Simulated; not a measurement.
All-electron atom: Dy V in [Kr] 4d10 4f8 5s1.5 5p6 6p0.5 (fractional occupations, a model configuration).

All-electron calculation, Dirac Kohn-Sham, PBE, spin-unpolarised, spherical densities, point nucleus; open shells fill j = l - 1/2 first. Program: a radial shooting solver on a logarithmic mesh with Libxc functionals.

Energy parts (hartree):
total: -12163.8183
kinetic: 13346.2954
electron-nucleus: -29867.6441
Hartree: 4619.8791
exchange-correlation: -262.3486

Orbitals (lengths in bohr, moments of r in powers of bohr; <r^-3> diverges for s and p1/2; r(max) is where P^2 peaks):
orbital,occ.,eigenvalue (hartree),r(max),<r^2>,<r^-3>,small-component weight
1s1/2,2,-1971.976,0.01337,0.0006093,-,6.08e-02
2s1/2,2,-329.9937,0.07620,0.009460,-,1.35e-02
2p1/2,2,-313.9096,0.05740,0.006847,-,1.35e-02
2p3/2,4,-284.5042,0.06343,0.008074,11000,1.25e-02
3s1/2,2,-75.17149,0.2157,0.06276,-,4.31e-03
3p1/2,2,-68.16316,0.2031,0.05828,-,4.25e-03
3p3/2,4,-62.05782,0.2157,0.06523,2366,3.96e-03
3d3/2,4,-50.02466,0.1709,0.05173,400.1,3.84e-03
3d5/2,6,-48.69213,0.1744,0.05366,352.7,3.75e-03
4s1/2,2,-16.60210,0.4940,0.3155,-,1.38e-03
4p1/2,2,-13.83476,0.4972,0.3304,-,1.31e-03
4p3/2,4,-12.45983,0.5239,0.3679,533.9,1.20e-03
4d3/2,4,-7.90042,0.5284,0.4156,77.41,1.03e-03
4d5/2,6,-7.64938,0.5370,0.4300,67.24,1.00e-03
5s1/2,1.5,-3.62248,1.131,1.720,-,3.17e-04
5p1/2,2,-2.81459,1.217,2.073,-,2.64e-04
5p3/2,4,-2.60076,1.287,2.316,82.74,2.39e-04
4f5/2,6,-2.18667,0.5261,0.7109,10.56,6.44e-04
4f7/2,2,-2.14921,0.5307,0.7277,10.19,6.33e-04
6p1/2,0.5,-1.04083,2.910,10.68,-,6.56e-05
6p3/2,0,-0.99630,3.046,11.59,17.60,6.16e-05

The highest occupied level is 6p1/2 at -28.322 eV. The density falls to 0.001 e/bohr^3 at r = 3.68 bohr. Summed over all electrons, <r^2> = 35.15 bohr^2, which gives a Langevin (diamagnetic) susceptibility term of -27.8 x 10^-6 cm^3/mol.

The calculation behind this took 0.19 s of wall time on one thread (processor not recorded).
